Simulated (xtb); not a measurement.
C3H8Si, charge +2, triplet, at the geometry of the source list (a state made from the parent by changing its charge; the spin is typed, not shown lowest); GFN0-xTB (xtb).

xtb was given this input:
```
$ xtb mol.xyz --gfn 0 --chrg 2 --uhf 2 --json

# file mol.xyz
12

C      0.73080000     0.28530000     0.78140000
C      0.81290000    -0.81900000    -0.29210000
Si    -0.98180000    -0.45530000    -0.84250000
C     -0.56640000     0.99130000     0.33690000
H      1.60120000     0.94110000     0.80280000
H      0.61410000    -0.14870000     1.77440000
H      1.56060000    -0.59170000    -1.05070000
H      1.04610000    -1.80480000     0.10510000
H     -1.98680000    -1.39520000    -0.34160000
H     -1.21750000    -0.14490000    -2.25260000
H     -0.36160000     1.93100000    -0.17410000
H     -1.25170000     1.21090000     1.15310000
```

Q: Write the output that xtb gives for this input, abridged.

A: 
```
   ID    Z sym.   atoms
    1    6 C      1, 2, 4
    2   14 Si     3
    3    1 H      5-12

           -------------------------------------------------
          |                Calculation Setup                |
           -------------------------------------------------

molecular fragmentation (1/2 indicates fragments):
111112111211
# atoms in fragment 1/2:    10     2
 fragment masses (1/2) :       70.17        2.02
CMA distance (Bohr)    :   0.206
constraining FC (au)   :  0.0500

           -------------------------------------------------
          |                 G F N 0 - x T B                 |
           -------------------------------------------------

          ...................................................
          :                      SETUP                      :
          :.................................................:
          :  # basis functions                  38          :
          :  # atomic orbitals                  37          :
          :  # shells                           25          :
          :  # electrons                        22          :
          :  electronic temp.          300.0000000     K    :
          :  accuracy                    1.0000000          :
          :  -> integral cutoff          0.2500000E+02      :
          :  -> integral neglect         0.1000000E-07      :
          ...................................................

         :::::::::::::::::::::::::::::::::::::::::::::::::::::
         ::                     SUMMARY                     ::
         :::::::::::::::::::::::::::::::::::::::::::::::::::::
         :: total energy              -8.806497712204 Eh    ::
         :: gradient norm              0.096507259278 Eh/a0 ::
         :: HOMO-LUMO gap              4.901022620581 eV    ::
         ::.................................................::
         :: H0 energy                -11.886970996787 Eh    ::
         :: repulsion energy           0.181899633730 Eh    ::
         :: electrostat energy         2.900516250447 Eh    ::
         :: -> Gsolv                   0.000000000000 Eh    ::
         ::    -> Gsasa                0.000000000000 Eh    ::
         ::    -> Gshift               0.000000000000 Eh    ::
         :: dispersion energy         -0.001942599595 Eh    ::
         :: short-range corr.          0.000000000000 Eh    ::
         :: add. restraining           0.000000000000 Eh    ::
         :: total charge               2.000000000000 e     ::
         :::::::::::::::::::::::::::::::::::::::::::::::::::::

           -------------------------------------------------
          |                Property Printout                |
           -------------------------------------------------

    * Orbital Energies and Occupations

         #    Occupation            Energy/Eh            Energy/eV
      -------------------------------------------------------------
         1        2.0000           -0.6376640             -17.3517
         2        2.0000           -0.6104058             -16.6100
         3        2.0000           -0.6057617             -16.4836
         4        2.0000           -0.5808743             -15.8064
         5        2.0000           -0.5620944             -15.2954
         6        2.0000           -0.5360467             -14.5866
         7        2.0000           -0.5260310             -14.3140
         8        2.0000           -0.4916313             -13.3780
         9        2.0000           -0.4895395             -13.3210
        10        2.0000           -0.4758871             -12.9495
        11        1.0000           -0.4353198             -11.8457
        12        1.0000           -0.4197796             -11.4228 (HOMO)
        13                         -0.2396703              -6.5218 (LUMO)
        14                         -0.2111900              -5.7468
        15                         -0.2059756              -5.6049
        16                         -0.1519941              -4.1360
        17                         -0.1433095              -3.8996
        18                         -0.1257951              -3.4231
        19                         -0.1255235              -3.4157
        20                         -0.1168484              -3.1796
        21                         -0.1111431              -3.0244
        22                         -0.1005925              -2.7373
        23                         -0.0517296              -1.4076
       ...                                ...                  ...
        37                          0.9854405              26.8152
      -------------------------------------------------------------
                  HL-Gap            0.1801093 Eh            4.9010 eV
             Fermi-level            0.0000000 Eh            0.0000 eV

     #   Z          covCN         q      C6AA      α(0)
     1   6 C        4.106    -0.040    23.750     7.009
     2   6 C        3.723    -0.388    32.455     8.231
     3  14 Si       3.893     0.576   134.442    21.403
     4   6 C        3.723    -0.388    32.455     8.231
     5   1 H        0.925     0.283     0.760     1.363
     6   1 H        0.925     0.270     0.803     1.401
     7   1 H        0.925     0.336     0.612     1.223
     8   1 H        0.925     0.346     0.588     1.199
     9   1 H        0.918     0.160     1.325     1.800
    10   1 H        0.918     0.164     1.300     1.783
    11   1 H        0.925     0.336     0.612     1.223
    12   1 H        0.925     0.345     0.588     1.200

 Mol. C6AA /au·bohr⁶  :       1211.418991
 Mol. C8AA /au·bohr⁸  :      43664.319068
 Mol. α(0) /au        :         56.069454

Wiberg/Mayer (AO) data.
largest (>0.10) Wiberg bond orders for each atom

 ---------------------------------------------------------------------------
     #   Z sym  total        # sym  WBO       # sym  WBO       # sym  WBO
 ---------------------------------------------------------------------------
     1   6 C    3.974 --     2 C    0.991     4 C    0.991     6 H    0.975
                             5 H    0.946
     2   6 C    3.612 --     1 C    0.991     8 H    0.958     7 H    0.956
                             3 Si   0.556
     3  14 Si   3.012 --    10 H    0.867     9 H    0.864     4 C    0.556
                             2 C    0.556
     4   6 C    3.612 --     1 C    0.991    12 H    0.958    11 H    0.956
                             3 Si   0.556
     5   1 H    0.987 --     1 C    0.946
     6   1 H    0.987 --     1 C    0.975
     7   1 H    0.987 --     2 C    0.956
     8   1 H    0.988 --     2 C    0.958
     9   1 H    0.944 --     3 Si   0.864
    10   1 H    0.944 --     3 Si   0.867
    11   1 H    0.987 --     4 C    0.956
    12   1 H    0.988 --     4 C    0.958
 ---------------------------------------------------------------------------

Topologies differ in total number of bonds
Writing topology from bond orders to xtbtopo.mol

 dipole moment from electron density (au)
     X       Y       Z
  -1.1550  -0.4657  -1.1917  total (Debye):    4.381

           -------------------------------------------------
          | TOTAL ENERGY               -8.806497712204 Eh   |
          | GRADIENT NORM               0.096507259278 Eh/α |
          | HOMO-LUMO GAP               4.901022620581 eV   |
           -------------------------------------------------

normal termination of xtb
```
